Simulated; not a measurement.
One elementary step

Start structure (SiNH₅BrCl, singlet), relaxed at PBE0-D4/def2-TZVP:

Si1  (-0.877, -0.104, -0.685)
N2  (0.352, -0.557, 0.446)
H3  (-1.724, 0.914, -0.033)
H4  (-0.200, 0.376, -1.905)
Cl5  (-2.100, -1.666, -1.232)
H6  (1.327, 0.935, 0.812)
Br7  (2.114, 2.140, 1.109)
H8  (1.063, -1.198, 0.120)
H9  (0.046, -0.840, 1.368)
(Å)

The step: SiNH₄Cl ([NH2][SiH2][Cl]) + HBr → SiH₂BrCl ([Cl][SiH2][Br]) + NH₃ (still joined by a long Si–N bond); bonds formed: Si1–Br7, N2–H6; bonds broken: H6–Br7; bonds weakened to dative contacts: Si1–N2. Computed with an electronic-structure code (basis: def2-TZVPP and def2-QZVPP); correlated methods freeze the cores. Filled d shells of the heavier atoms are correlated. The def2 sets are not built for correlating such inner shells, so the correlated values are less sure here. Extrapolation: Hartree–Fock as exp(−7.88 √X), correlation as X^−2.97. Energies below are by CCSD(T) at an estimated basis limit (MP2 extrapolated from triple and quadruple zeta, plus CCSD(T) − MP2 in triple zeta).

Q: What are the electronic barrier and the energy of the step, from the start structure to the end structure? (Judge from chemistry; the value comes from the calculation.)

A: By the calculation: Barrier 0.185 eV; step energy -0.158 eV (downhill); reverse barrier, their difference, 0.343 eV. Barrier and step energy count from the start structure, the reverse barrier from the end structure.

The saddle point: One imaginary mode of 128i cm⁻¹.
```json
{"pair": "Si1–Br7", "start (Å)": "4.15", "saddle (Å)": "3.41", "end (Å)": "2.45"}
{"pair": "N2–H6", "start (Å)": "1.82", "saddle (Å)": "1.23", "end (Å)": "1.02"}
{"pair": "Si1–N2", "start (Å)": "1.73", "saddle (Å)": "1.80", "end (Å)": "1.91"}
{"pair": "H6–Br7", "start (Å)": "1.47", "saddle (Å)": "1.75", "end (Å)": "2.78"}
```

Zero-point energy (harmonic, PBE0-D4): ZPE is 1.462 eV at the start and 1.468 eV at the saddle, so the barrier goes from 0.185 to 0.191 eV.

No T1 diagnostic of these runs exceeds 0.009.

Labels in which every atom is bracketed show which atoms are joined, not bond orders.

For scale, one of the runs: CCSD(T)/def2-TZVPP, 233 basis functions, launched by `dft run in.yaml --threads 8 --pin off --events-out ev --progress --plain --max-ram 19148MiB`. The run took 47 s on 8 CPU threads of an Intel Xeon Platinum 8488C (shared host), with 4 GiB of host memory at its peak.
